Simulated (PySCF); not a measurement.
**Finite-field polarisability of Se⁺ (selenium, charge +1)**

[Ar] 3d10 4s2 4p3, high-spin 4S determinant. All numbers are calculated (PySCF 2.14, a scalar-relativistic core potential, in aug-cc-pVTZ-PP with one added diffuse shell each of s, d, f type with ECP10MDF (7s5p5d3f, 68 functions)). Frozen: 3s2 3p6 3d10. Energy changes in a uniform field (μhartree):

```csv
axis,F (au),HF,MP2,CCSD,CCSD(T)
x,0.0038,-102.383,-101.156,-101.102,-101.137
x,0.0076,-409.644,-404.740,-404.524,-404.668
```

Task: Derive α along x at CCSD(T) from the two fields.

Result: With ΔE = −αF²/2 − γF⁴/24, α = −(16 ΔE(F) − ΔE(2F))/(6F²) = 14.01 bohr³.

Task: And the mean polarisability at each level?

Result: HF 14.18, MP2 14.01, CCSD 14.00, CCSD(T) 14.01 bohr³.

The same two fields give the second hyperpolarisability, to two digits from the fit; its basis error is larger: HF 1100, MP2 1100, CCSD 1100, CCSD(T) 1100 au.
